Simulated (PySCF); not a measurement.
Ground-state electric properties of a mixed set of molecules.

All values: CAM-B3LYP/def2-SVPD (PySCF) at GFN2-xTB geometries, gas phase, one conformer each. Core orbitals are frozen in the response; Δα² is half the sum of the squared differences of the principal polarisabilities.

Problem. Rank by polarisability anisotropy Δα, lowest first.
A. `[CH2:1]=[CH:2]/[CH:3]=[C:4](\[CH3:5])[S:6][SiH2:7][Cl:8]` with C1–C2–C3–C4 178°, C3–C4–S6–Si7 118°, C4–S6–Si7–Cl8 -42°
B. `[SiH3:1][CH2:2][NH:3][SiH2:4][SiH3:5]` with Si1–C2–N3–Si4 90°, C2–N3–Si4–Si5 52°
C. `[CH3:1][SiH2:2][SiH2:3][NH:4][SiH3:5]` with C1–Si2–Si3–N4 164°, Si2–Si3–N4–Si5 47°
D. `[CH3:1][C@@H:2]1[CH2:3][CH:4]=[C:5]([Cl:6])[S:7][SiH2:8]1` with C1–C2–C3–C4 171°, C2–C3–C4–C5 64°, C4–C5–S7–Si8 -42°, C5–S7–Si8–C2 27°
E. `[CH2:1]=[CH:2]/[CH:3]=[C:4](/[CH3:5])[S:6][SiH2:7][Cl:8]` with C1–C2–C3–C4 -176°, C3–C4–S6–Si7 81°, C4–S6–Si7–Cl8 56°
F. `[SiH3:1][NH:2][CH:3]([SiH3:4])[SiH3:5]` with Si1–N2–C3–Si4 43°

Solution. F (2.88 Å³), B (3.65 Å³), C (4.14 Å³), D (6.57 Å³), E (7.90 Å³), A (11.16 Å³).

Problem. Rank by HOMO energy, lowest first.
A. `C[SiH2][SiH2]N[SiH3]`
B. `C=C/C=C(\C)S[SiH2]Cl`
C. `[SiH3]NC[SiH2][SiH3]`
D. `C=C/C=C(/C)S[SiH2]Cl`

Solution. A (-8.56 eV), C (-8.05 eV), D (-7.88 eV), B (-7.72 eV).

All values together:

```csv
SMILES,formula,μ (D),HOMO (eV),LUMO (eV),α (Å³),Δα (Å³),electrons,α per electron (Å³)
[SiH3]CN[SiH2][SiH3],CH11NSi3,0.90,-7.84,0.65,15.43,3.65,66,0.234
[SiH3]NC[SiH2][SiH3],CH11NSi3,0.90,-8.05,0.77,15.51,3.68,66,0.235
C[SiH2][Si@@H](N)[SiH3],CH11NSi3,1.22,-8.65,0.40,15.93,3.82,66,0.241
C[SiH2][SiH2]N[SiH3],CH11NSi3,0.66,-8.56,0.37,15.08,4.14,66,0.228
[SiH3]NC([SiH3])[SiH3],CH11NSi3,0.89,-7.90,0.76,14.89,2.88,66,0.226
C=C/C=C(\C)S[SiH2]Cl,C5H9ClSSi,1.11,-7.72,-0.10,19.02,11.16,86,0.221
C[C@@H]1CC=C(Cl)S[SiH2]1,C5H9ClSSi,3.42,-7.93,0.60,17.17,6.57,86,0.200
C=C/C=C(/C)S[SiH2]Cl,C5H9ClSSi,1.02,-7.88,-0.08,18.56,7.90,86,0.216
```

Conformers: `[SiH3:1][CH2:2][NH:3][SiH2:4][SiH3:5]` with Si1–C2–N3–Si4 90°, C2–N3–Si4–Si5 52°; `[SiH3:1][NH:2][CH2:3][SiH2:4][SiH3:5]` with Si1–N2–C3–Si4 -148°, N2–C3–Si4–Si5 54°; `[CH3:1][SiH2:2][Si@@H:3]([NH2:4])[SiH3:5]` with C1–Si2–Si3–N4 -65°, Si2–Si3–N4–H -48° and 174°; `[CH3:1][SiH2:2][SiH2:3][NH:4][SiH3:5]` with C1–Si2–Si3–N4 164°, Si2–Si3–N4–Si5 47°; `[SiH3:1][NH:2][CH:3]([SiH3:4])[SiH3:5]` with Si1–N2–C3–Si4 43°; `[CH2:1]=[CH:2]/[CH:3]=[C:4](\[CH3:5])[S:6][SiH2:7][Cl:8]` with C1–C2–C3–C4 178°, C3–C4–S6–Si7 118°, C4–S6–Si7–Cl8 -42°; `[CH3:1][C@@H:2]1[CH2:3][CH:4]=[C:5]([Cl:6])[S:7][SiH2:8]1` with C1–C2–C3–C4 171°, C2–C3–C4–C5 64°, C4–C5–S7–Si8 -42°, C5–S7–Si8–C2 27°; `[CH2:1]=[CH:2]/[CH:3]=[C:4](/[CH3:5])[S:6][SiH2:7][Cl:8]` with C1–C2–C3–C4 -176°, C3–C4–S6–Si7 81°, C4–S6–Si7–Cl8 56°.

Problem. How closely does the mean polarisability follow the number of electrons in this set?

Solution. The correlation coefficient is 0.93; α per electron runs from 0.200 to 0.241 Å³.

Cost: 8 timed runs behind this (TDDFT CAM-B3LYP/def2-SVPD; inputs of 16 to 17 atoms) took 35 s to 2.3 min of wall time each (median 70 s), on one thread of Arm Neoverse N1 or Arm Neoverse V2. The hosts were shared with other jobs.
